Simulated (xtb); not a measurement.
C₃H₄O₃, SMILES O=CC1OCO1. All values are semi-empirical tight-binding results from xtb (GFN2-xTB unless named), good for trends rather than for accurate numbers. Geometry optimised at GFN2-xTB. The values are those of a single conformer.

Computed properties:
```
Item                                            Result
---------------------------------------  -------------
point group as xtb finds it                         Cs
orbital gap                                    2.92 eV
dipole moment                                   2.53 D
zero-point energy                        43.4 kcal/mol
G − E(el) at 298.15 K (modified RRHO)    24.7 kcal/mol
static polarisability (D4 model)            46.7 bohr³
solvation energy, GFN2-xTB/ALPB(water)   -1.1 kcal/mol
solvation energy, GFN2-xTB/ALPB(ch2cl2)  -5.4 kcal/mol
```

Problem. Give the IR lines (harmonic; lines under 4 % of the strongest left out, lines within 3 cm⁻¹ merged). (An estimate is asked for; the answer gives what the named calculation found.)

Solution. ν (cm⁻¹): 52 (w), 369 (m), 1001 (w), 1027 (m), 1080 (w), 1104 (vs), 1185 (w), 1249 (m), 1263 (w), 1815 (vs), 2813 (m), 2873 (m), 2879 (m), 2913 (m) (against the strongest line: vs over 80 %, s over 45 %, m over 15 %, w over 4 %, vw less)
